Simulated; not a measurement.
Reactions of ClFGeH4Si, SMILES `F[SiH](Cl)[GeH3]`.

Gas-phase electronic energies from the program, PBE0-D4/def2-TZVP geometries. CBS: MP2 limit from def2 TZ/QZ plus the TZ coupled-cluster correction, frozen cores. This one scheme is used for every species. DFT in def2-TZVPP. For Ge outer-core shells are correlated without core-valence functions, which leaves a few kJ/mol of doubt a bond. Scalar relativity is left out up to krypton. One conformer a species, not always the lowest.

| reaction | CCSD(T)/CBS(def2) (kJ/mol) |
| --- | --- |
| `F[SiH](Cl)[GeH3]` + HCl → `Cl[SiH](Cl)[GeH3]` + H–F | ? |
| `F[SiH](Cl)[GeH3]` + H₂O → `O[SiH](Cl)[GeH3]` + H–F | ? |
| `F[SiH](Cl)[GeH3]` + `[CH3][Al]([OH])[F]` → `[CH3][Al]([F])[O][GeH3]` + `F[SiH2]Cl` | -24 |
| `F[SiH](Cl)[GeH3]` + H₂S → `F[SiH](S)[GeH3]` + HCl | 35 |
| `F[SiH](Cl)[GeH3]` + `O[SiH](F)F` → `F[SiH](F)[O][GeH3]` + `F[SiH2]Cl` | -30 |
| `F[SiH](Cl)[GeH3]` + CH₄ → `C[SiH](Cl)[GeH3]` + H–F | ? |
| `F[SiH](Cl)[GeH3]` + `C=C` → `C=C[SiH](F)[GeH3]` + HCl | 96 |
| `F[SiH](Cl)[GeH3]` → `F[SiH2]Cl` + `[GeH2]` | 179 |
| `F[SiH](Cl)[GeH3]` + NH₃ → `N[SiH](Cl)[GeH3]` + H–F | 72 |
| `F[SiH](Cl)[GeH3]` + H–F → `F[SiH](F)[GeH3]` + HCl | -40 |

(1) Fill in the missing values. (An estimate is asked.)

Largest T1 diagnostic: 0.012, for `F[SiH](F)[GeH3]`.

Answers

(1) The program gave: `F[SiH](Cl)[GeH3]` + HCl → `Cl[SiH](Cl)[GeH3]` + H–F: +34.6 kJ/mol; `F[SiH](Cl)[GeH3]` + H₂O → `O[SiH](Cl)[GeH3]` + H–F: +36.8 kJ/mol; `F[SiH](Cl)[GeH3]` + CH₄ → `C[SiH](Cl)[GeH3]` + H–F: +130.6 kJ/mol.

Wall-clock times of runs on species here (2 to 12 atoms): PBE0-D4/def2-TZVPP single point (21 runs), 0.15 to 5.5 s each on 2 to 4 threads, plus one NVIDIA H100 GPU for one of the runs; CCSD(T)/def2-TZVPP single point (21 runs), 0.25 s to 6.3 min each on 2 to 4 threads, plus one NVIDIA H100 GPU for one of the runs. They ran on various AMD EPYC, Arm Neoverse and Intel Xeon processors (where recorded). Some hosts and some GPUs were shared, so the times are rough. The program was a development build.
